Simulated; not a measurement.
Results of a calculation; reference values are marked as such.
Species: the seaborgium ion Sg3+. Configuration: [Rn] 5f14 6d3.

Code: a radial shooting solver on a logarithmic mesh with Libxc functionals. Model: scalar-relativistic Kohn-Sham, PBE, spin-polarised, spherical densities, point nucleus; open shells are filled with parallel spins first (spin-orbit coupling, left out, can overturn this in heavy ions).

Energy parts (eV):
total: -1102942.94
kinetic: 1412462.64
electron-nucleus: -2895217.07
Hartree: 396533.64
exchange-correlation: -16722.14

Orbitals (lengths in bohr, moments of r in powers of bohr):
orbital,occ.,eigenvalue (eV),<1/r>
1s up,1,-166563.1,165.8
1s down,1,-166563.1,165.8
2s up,1,-33039.76,39.04
2s down,1,-33039.69,39.04
2p up,3,-25625.94,29.09
2p down,3,-25625.87,29.09
3s up,1,-8726.916,14.05
3s down,1,-8726.898,14.05
3p up,3,-6734.558,11.35
3p down,3,-6734.539,11.35
3d up,5,-5406.617,10.31
3d down,5,-5406.572,10.31
4s up,1,-2427.889,6.147
4s down,1,-2427.833,6.147
4p up,3,-1782.978,5.114
4p down,3,-1782.928,5.114
4d up,5,-1276.892,4.596
4d down,5,-1276.831,4.596
4f up,7,-785.5120,4.249
4f down,7,-785.4561,4.249
5s up,1,-610.1154,2.878
5s down,1,-609.9759,2.878
5p up,3,-399.8997,2.389
5p down,3,-399.7856,2.388
5d up,5,-221.1656,2.022
5d down,5,-221.0573,2.023
5f up,7,-57.7335,1.519
5f down,7,-57.3506,1.527
6s up,1,-119.4754,1.248
6s down,1,-118.7085,1.255
6p up,3,-68.6066,0.9522
6p down,3,-67.0249,0.9626
6d up,3,-30.0317,0.6396
6d down,0,-27.7718,0.6417
7s up,0,-30.7347,0.5017
7s down,0,-28.6134,0.4962
7p up,0,-20.5865,0.3825

The highest occupied level is 6d up at -30.032 eV. The configuration is held as typed, so some empty levels lie below it. The density falls to 0.001 e/bohr^3 at r = 3.63 bohr.

Time and hardware: the calculation behind this needed 0.4 s (wall time) on one thread (processor not recorded).
